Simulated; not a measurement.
```yaml
crystal:
  periodic: [false, false, false]
  atoms:
    - {symbol: Sn, position_ang: [0.021804, 2.275546, 3.465566]}
    - {symbol: Sn, position_ang: [1.729815, 3.213840, 0.686781]}
    - {symbol: Sn, position_ang: [3.060742, 0.275662, 2.458820]}
    - {symbol: Sn, position_ang: [0.115917, 1.742295, -2.213304]}
    - {symbol: Sn, position_ang: [2.079196, -2.275913, 0.601765]}
    - {symbol: Sn, position_ang: [-2.872731, 0.140821, 2.259745]}
    - {symbol: Sn, position_ang: [-0.466562, -1.953038, 2.648577]}
    - {symbol: Sn, position_ang: [-2.160642, 2.528798, 0.053773]}
    - {symbol: Sn, position_ang: [2.605320, 0.079953, -1.703684]}
    - {symbol: Sn, position_ang: [0.103422, -1.839341, -2.811846]}
    - {symbol: Sn, position_ang: [-2.154701, -2.646480, 0.317959]}
    - {symbol: Sn, position_ang: [-2.928744, 0.003944, -1.831462]}
    - {symbol: O, position_ang: [1.288235, 1.540232, 1.946785]}
    - {symbol: O, position_ang: [-0.856198, 0.384698, 3.352906]}
    - {symbol: O, position_ang: [-1.769711, 2.179072, 1.870340]}
    - {symbol: O, position_ang: [-0.200817, 3.328032, -0.666989]}
    - {symbol: O, position_ang: [2.192698, 1.915043, -1.450503]}
    - {symbol: O, position_ang: [1.680276, -1.392262, 2.427149]}
    - {symbol: O, position_ang: [3.025633, -0.777765, 0.338020]}
    - {symbol: O, position_ang: [-1.987468, 1.623907, -1.936485]}
    - {symbol: O, position_ang: [0.876228, 0.195742, -2.779200]}
    - {symbol: O, position_ang: [-0.115980, -3.102049, 1.224899]}
    - {symbol: O, position_ang: [1.434538, -2.022938, -1.284723]}
    - {symbol: O, position_ang: [-2.194958, -1.669120, 1.762257]}
    - {symbol: O, position_ang: [-3.143591, 0.648455, -0.025935]}
    - {symbol: O, position_ang: [-1.289810, -1.187689, -1.065501]}
    - {symbol: O, position_ang: [1.069125, 4.081641, 2.214582]}
    - {symbol: O, position_ang: [1.706612, 1.006404, 4.350793]}
    - {symbol: O, position_ang: [3.421900, 2.328837, 1.637029]}
    - {symbol: O, position_ang: [-1.204612, -3.334366, -1.648619]}
    - {symbol: O, position_ang: [-1.906384, -0.902155, -3.526344]}
    - {symbol: O, position_ang: [-3.799151, -1.931783, -0.955239]}
    - {symbol: C, position_ang: [2.685578, 5.025277, -0.275447]}
    - {symbol: C, position_ang: [4.637981, -0.488027, 2.842361]}
    - {symbol: C, position_ang: [0.154003, 3.510622, -4.079052]}
    - {symbol: C, position_ang: [3.498966, -3.979374, 0.617066]}
    - {symbol: C, position_ang: [-4.535999, 0.293646, 3.159661]}
    - {symbol: C, position_ang: [-0.537773, -3.074971, 4.309873]}
    - {symbol: C, position_ang: [-3.558448, 4.537381, -0.236346]}
    - {symbol: C, position_ang: [4.137921, -0.175577, -2.875147]}
    - {symbol: C, position_ang: [0.616033, -2.400387, -4.594645]}
    - {symbol: C, position_ang: [-2.799928, -4.587218, 0.357791]}
    - {symbol: C, position_ang: [-4.886522, 0.817867, -2.553004]}
    - {symbol: H, position_ang: [1.151085, 4.845413, 2.369844]}
    - {symbol: H, position_ang: [2.625042, 1.376018, 4.688010]}
    - {symbol: H, position_ang: [4.491417, 2.303733, 1.275371]}
    - {symbol: H, position_ang: [-0.504343, -4.303112, -1.924019]}
    - {symbol: H, position_ang: [-1.940464, -0.787099, -4.190061]}
    - {symbol: H, position_ang: [-4.339609, -1.804437, -0.536917]}
    - {symbol: H, position_ang: [3.116837, 4.902991, -1.066478]}
    - {symbol: H, position_ang: [2.023855, 5.752871, -0.534997]}
    - {symbol: H, position_ang: [3.372049, 5.576110, 0.408021]}
    - {symbol: H, position_ang: [4.408946, -1.387414, 3.757685]}
    - {symbol: H, position_ang: [5.507670, -0.306088, 2.223981]}
    - {symbol: H, position_ang: [5.073331, 0.373308, 3.883349]}
    - {symbol: H, position_ang: [1.334141, 3.137970, -4.103235]}
    - {symbol: H, position_ang: [-0.460534, 3.098466, -4.680957]}
    - {symbol: H, position_ang: [0.300139, 4.647434, -3.759706]}
    - {symbol: H, position_ang: [2.851774, -4.826364, 1.267671]}
    - {symbol: H, position_ang: [3.739497, -4.290287, -0.075363]}
    - {symbol: H, position_ang: [3.957666, -3.916269, 1.270741]}
    - {symbol: H, position_ang: [-5.356347, 0.838708, 2.823286]}
    - {symbol: H, position_ang: [-5.006245, -0.599833, 3.272166]}
    - {symbol: H, position_ang: [-4.481558, 1.058331, 4.435088]}
    - {symbol: H, position_ang: [-1.454669, -3.236010, 4.845138]}
    - {symbol: H, position_ang: [-0.433209, -4.069330, 3.943657]}
    - {symbol: H, position_ang: [-0.085131, -3.182429, 5.316884]}
    - {symbol: H, position_ang: [-2.990113, 5.043306, -0.757726]}
    - {symbol: H, position_ang: [-4.351879, 3.936355, -0.617930]}
    - {symbol: H, position_ang: [-3.696443, 5.030571, 0.422301]}
    - {symbol: H, position_ang: [4.859365, -1.049514, -2.745167]}
    - {symbol: H, position_ang: [3.953981, -0.194918, -3.710007]}
    - {symbol: H, position_ang: [4.935678, 0.869283, -2.868839]}
    - {symbol: H, position_ang: [-0.372396, -3.210070, -5.189346]}
    - {symbol: H, position_ang: [1.167641, -1.846709, -5.199711]}
    - {symbol: H, position_ang: [1.518450, -3.067649, -4.143810]}
    - {symbol: H, position_ang: [-3.437424, -4.525126, 1.715039]}
    - {symbol: H, position_ang: [-3.113420, -5.179203, -0.145073]}
    - {symbol: H, position_ang: [-2.023367, -5.348793, 0.854960]}
    - {symbol: H, position_ang: [-4.481599, 1.605231, -3.353923]}
    - {symbol: H, position_ang: [-5.258842, -0.397475, -3.351974]}
    - {symbol: H, position_ang: [-5.677622, 0.979448, -1.789913]}
basis:
  gaussian: {orbitals: def2-SVP, fitting: {mean_field: def2-universal-jkfit}}
total_charge: 2
magnetization: {spin_polarized: true, initial_magnetization: 1}
hamiltonian: {xc: {name: r2SCAN0}, dispersion: d3bjatm}
```

```sh
$ dft run in.yaml --threads 11 --pin off --events-out ev --progress --plain --max-ram 174080MiB --backend cuda --devices 0, --max-vram 75GiB
```

It prints (some lines left out):

```
Functional definition: r2SCAN0
5683 factors; integrals over basis functions are off by at most 3.5e-1 eV
mean field evaluation 1: about -122728.4970 eV, gradient 1.8e2 eV
mean field evaluation 2: about -122268.4028 eV, gradient 3.3e2 eV
mean field evaluation 4: about -122836.3076 eV, gradient 6.6e1 eV
mean field evaluation 8: about -122857.6760 eV, gradient 1.0e1 eV
mean field evaluation 16: about -122858.3841 eV, gradient 2.3e-1 eV
mean field evaluation 32: about -122858.3874 eV, gradient 6.3e-4 eV
mean field evaluation 64: about -122858.2999 eV, gradient 2.9e0 eV
mean field -122858.38743569 eV, -4514.9624618556 hartree, gradient 3.5e-5 eV, S^2 0.755991; 7 other end points of the search recorded, 0 dependent functions left out
reference -122858.38746633 eV, -4514.9624629816 hartree; 264, 263 occupied and 677, 678 virtual orbitals, 5683 factors
Total energy: -122860.49703464 eV, -4515.0399881871 hartree
```

Run time 52 s (11 threads of AMD EPYC 7R13 on a shared host and a whole NVIDIA H100 80GB HBM3), peak host memory 2.4 GiB.

In the def2 sets Sn takes a core potential; there is no spin–orbit coupling.
